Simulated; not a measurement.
Bi, configuration [Hg] 6p3 (the NIST ground configuration). Method: scalar-relativistic Kohn-Sham, B86b exchange with PBE correlation, spin-polarised, spherical densities, finite nucleus; open shells are filled with parallel spins first (spin-orbit coupling, left out, can overturn this in heavy ions); Fermi nuclear charge, rms radius 5.5211 fm; computed with a radial shooting solver on a logarithmic mesh with Libxc functionals.

Unscreened Slater integrals over Kohn-Sham orbitals (eV). They are taken over the spin-up orbitals.

integral     value
F0(6p,6p)   8.1717
F2(6p,6p)   4.3484
F0(6p,6s)   9.2917
G1(6p,6s)   5.4745
F0(6p,5d)   10.270
F2(6p,5d)   2.9543
G1(6p,5d)   1.1120
G3(6p,5d)  0.92550
F0(6p,5p)   10.508
F2(6p,5p)   2.1776
G0(6p,5p)  0.34277
G2(6p,5p)  0.46066
F0(6s,6s)   11.215
F0(6s,5d)   13.392
G2(6s,5d)   2.7101
F0(6s,5p)   13.928
G1(6s,5p)   1.0117
F0(5d,5d)   19.828
F2(5d,5d)   10.345
F4(5d,5d)   6.9071
F0(5d,5p)   22.191
F2(5d,5p)   11.212
G1(5d,5p)   13.679
G3(5d,5p)   8.5204
F0(5p,5p)   25.790
F2(5p,5p)   13.918

Derived for the open shells (J is the average intra-shell exchange parameter used in DFT+U). 6p: J = F2/5 = 0.8697 eV.

Time and hardware: the calculation behind this took 0.39 s on one thread (processor not recorded).
